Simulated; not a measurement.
One start relaxed at several levels (unnamed code in def2-TZVP with def2 ECPs; correlated levels with the program's default frozen cores; the program runs unrestricted): InH, multiplicity 3.

```xyz
2

In     0.5272     0.1699    -0.7840
H     -0.5272    -0.1699     0.7840
```
Charge 0, spin multiplicity 3.

MP2 started from a stationary point reached with r2SCANh/def2-TZVP with def2 ECPs; CCSD(T) started from a stationary point reached with r2SCANh/def2-TZVP with def2 ECPs. Bonds are judged by distance (1.2 times the sum of covalent radii, 1.32 for bridging hydrogen, 1.5 where pieces are held stiffly; atoms across a flat four-ring of two O, N, S or halogen bridges, and doubly bridged s-block atoms, are not joined).

The multiplicity alone is fixed; the levels may sit in different spatial states.

```tsv
level	first stationary point	lowering from it (kcal/mol)	final structure	point group	In–H bonds (Å)	lowest mode (cm⁻¹)	rough cost (core-s, shared machine)
r2SCANh	minimum	0.0	same bonds	C∞v	1.767	1449	20
CAM-B3LYP	minimum	0.0	same bonds	C∞v	1.776	1420	20
MP2	minimum	0.0	same bonds	C∞v	1.746	1544	20 (from a pre-relaxed start)
CCSD(T)	minimum	0.0	same bonds	C∞v	(withheld)	(withheld)	100 (from a pre-relaxed start)
```

### Question
Estimate the withheld CCSD(T) entries.

### Answer

- CCSD(T), In–H bonds (Å): 1.771
- CCSD(T), lowest mode (cm⁻¹): 1480

Spin–orbit coupling is left out, which matters for heavy atoms.
r2SCANh: At this level the state lies 43.1 kcal/mol above the end found at multiplicity 1.
r2SCANh, CAM-B3LYP: At the end point <S²> = 2.01.
CAM-B3LYP: At this level the state lies 49.0 kcal/mol above the end found at multiplicity 1.
MP2: At this level the state lies 47.9 kcal/mol above the end found at multiplicity 1.
MP2, CCSD(T): At the end point <S²> of the reference = 2.02.
CCSD(T): At this level the state lies 47.0 kcal/mol above the end found at multiplicity 1.
CCSD(T): Frozen orbitals beyond the core potentials: 4.
